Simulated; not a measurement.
Species: Po III. Configuration: [Xe] 4f14 5d10 6s1 6p2 7s1 (not the ground configuration). All-electron calculation, scalar-relativistic Kohn-Sham, PBE, spin-polarised, spherical densities, finite nucleus; open shells are filled with parallel spins first (spin-orbit coupling, left out, can overturn this in heavy ions); Fermi nuclear charge, rms radius 5.5628 fm. Program: a radial shooting solver on a logarithmic mesh with Libxc functionals.

Normalised radial functions P(r) = r R(r), r in bohr:

r          5d down    6p up
0.0005981   0.0000   0.0005
0.0009665   0.0000   0.0011
0.00155     0.0000   0.0025
0.002504    0.0002   0.0054
0.004015    0.0006   0.0114
0.006488    0.0020   0.0239
0.0104      0.0067   0.0466
0.01681     0.0222   0.0827
0.02717     0.0668   0.1188
0.04355     0.1678   0.1066
0.07038     0.3228  -0.0174
0.1128      0.3555  -0.1665
0.1824     -0.0374  -0.0354
0.2924     -0.5367   0.2430
0.4725     -0.1184  -0.0475
0.7635      0.8709  -0.3802
1.224       0.9603   0.1839
1.978       0.3722   0.7559
3.172       0.0510   0.4897
5.125       0.0014   0.0886
8.217       0.0000   0.0029
13.28       0.0000   0.0000

5d down: eigenvalue -56.320 eV, 2 radial nodes at r = 0.177, 0.500 bohr, <r> = 1.15 bohr, 90 % of the charge inside 1.71 bohr. 6p up: eigenvalue -25.562 eV, 4 radial nodes at r = 0.0671, 0.192, 0.453, 1.10 bohr, <r> = 2.37 bohr, 90 % of the charge inside 3.42 bohr.

The calculation behind this needed 0.33 s (wall time) on one thread of Intel Xeon Platinum 8375C. The host was shared with other jobs, which can slow a run.
